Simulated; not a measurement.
Reactions of `BC(C)(F)[SiH3]`.

Gas-phase electronic energies from the program, PBE0-D4/def2-TZVP geometries. CCSD(T)/CBS adds triple-zeta CCSD(T) − MP2 to the extrapolated MP2 energy (def2 sets, frozen cores). This one scheme is used for every species. For Ga outer-core shells are correlated without core-valence functions, which leaves a few kJ/mol of doubt a bond. Scalar relativity is left out up to krypton. One conformer a species, not always the lowest.

| reaction | CCSD(T)/def2-SVP (eV) | HF/CBS(def2) (eV) | CCSD/CBS(def2) (eV) | CCSD(T)/CBS(def2) (eV) |
| --- | --- | --- | --- | --- |
| `BC(C)(F)[SiH3]` + `C=C[SiH2]O` → `C=C[SiH2]O[SiH3]` + `BC(C)F` | -1.15 | -1.74 | -1.28 | -1.19 |
| `BC(C)(F)[SiH3]` + `[NH2][Al]([NH2])[OH]` → `[NH2][Al]([NH2])[O][SiH3]` + `BC(C)F` | -1.29 | -1.86 | -1.36 | -1.26 |
| `BC(C)(F)[SiH3]` + `OC(F)Cl` → `BOC(F)Cl` + `CC(F)[SiH3]` | -1.36 | -1.54 | -1.26 | -1.21 |
| `BC(C)(F)[SiH3]` + `[OH][GaH2]` → `B[O][GaH2]` + `CC(F)[SiH3]` | -1.55 | -1.74 | -1.35 | -1.29 |

Largest T1 diagnostic: 0.016, for `B[O][GaH2]`.

Wall times of runs on species here (5 to 13 atoms): CCSD(T)/def2-SVP single point (11 runs), 1.2 to 7 s each; PBE0-D4/def2-TZVP vibrational analysis (11 runs), 47 s to 4 min each. They ran on 2 to 4 threads of various AMD EPYC and Arm Neoverse processors (where recorded). Some hosts were shared with other jobs. The program was a development build.
